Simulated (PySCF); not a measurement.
**A survey of ³³S NMR shifts**

- structure optimised with GFN2-xTB
- PBE0/pcSseg-1 with gauge-including orbitals
- run in PySCF
- non-relativistic, gas phase, averaged over atoms made equivalent by symmetry, fast rotation or ring inversion, one computed conformer

Shieldings were converted by a linear fit to measured shifts: ³³S: δ = 158.28 − 0.937σ (rms 33.3 ppm, 20 shifts vs sulfate, solution or neat liquid). Occasional misses reach two or three times the rms, and more in compound classes unlike the fitted ones.

Task: Give the ³³S shifts of `N#C[SiH2]CS[SiH3]`, `C#CCP1(=S)CCSCC1`, `c1ccc(-c2cpcs2)cc1`, `O[Si@@]1(O[SiH3])[SiH2]SCCS1`.

Result: 
| compound | environment | δ (ppm) |
| --- | --- | --- |
| N#C[SiH2]CS[SiH3] | sulfur bonded to C, Si | -513 |
| [CH:1]#[C:2][CH2:3][P:4]1(=[S:5])[CH2:6][CH2:7][S:8][CH2:9][CH2:10]1 | S8: sulfide sulfur | -289 |
| [CH:1]#[C:2][CH2:3][P:4]1(=[S:5])[CH2:6][CH2:7][S:8][CH2:9][CH2:10]1 | S5: sulfur bonded to P | -551 |
| c1ccc(-c2cpcs2)cc1 | aromatic ring sulfur | -8 |
| [OH:1][Si@@:2]1([O:3][SiH3:4])[SiH2:5][S:6][CH2:7][CH2:8][S:9]1 | S9: sulfur bonded to C, Si, in a 6-membered ring | -325 |
| [OH:1][Si@@:2]1([O:3][SiH3:4])[SiH2:5][S:6][CH2:7][CH2:8][S:9]1 | S6: sulfur bonded to C, Si, in a 6-membered ring | -453 |

Task: Match the shifts 1, -464, -544 ppm to `C[SiH2][Si@H](S)C#N`, `CC1=C(C#N)S(=O)(=O)C=C1`, `N#C[SiH2]SC[SiH3]`.

Result: 1: CC1=C(C#N)S(=O)(=O)C=C1 (sulfone sulfur); -464: N#C[SiH2]SC[SiH3] (sulfur bonded to C, Si); -544: C[SiH2][Si@H](S)C#N (sulfur bonded to Si, H).

Cost: 7 timed runs behind this (PBE0/pcSseg-1 NMR shielding; inputs of 13 to 21 atoms) took 60 s to 2 min of wall time each (median 76 s), on one thread of various Arm Neoverse and Intel Xeon processors (where recorded). Some hosts were shared, so the times are rough.
